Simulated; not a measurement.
Values are calculated unless marked as measured or tabulated.
K2+, configuration [He] 2s2 2p4 3s2 3p5 4p2 (not the ground configuration). Code: a radial shooting solver on a logarithmic mesh with Libxc functionals. Model: non-relativistic Kohn-Sham, TPSS, spin-unpolarised, spherical densities, point nucleus; meta-GGA in the generalised Kohn-Sham scheme.

Normalised radial functions P(r) = r R(r), r in bohr:

r             2s       3s
0.01119   0.4330   0.1690
0.01656   0.5749   0.2243
0.0245    0.7207   0.2806
0.03655   0.8228   0.3188
0.0541    0.7858   0.3004
0.08006   0.4927   0.1778
0.1185   -0.1335  -0.0774
0.1753   -0.9791  -0.4023
0.2595   -1.6313  -0.5732
0.384    -1.6097  -0.2993
0.5729   -0.9374   0.4315
0.8479   -0.2931   1.0279
1.255    -0.0402   0.9254
1.857    -0.0016   0.3993
2.748    0.0000   0.0751
4.067    0.0000   0.0050
6.019    0.0000   0.0001
8.98     0.0000   0.0000

2s: eigenvalue -450.44 eV, 1 radial node at r = 0.111 bohr, <r> = 0.375 bohr, 90 % of the charge inside 0.581 bohr. 3s: eigenvalue -80.897 eV, 2 radial nodes at r = 0.107, 0.461 bohr, <r> = 1.10 bohr, 90 % of the charge inside 1.62 bohr.

Time and hardware: the run behind this took 0.07 s of wall time on one thread (processor not recorded).
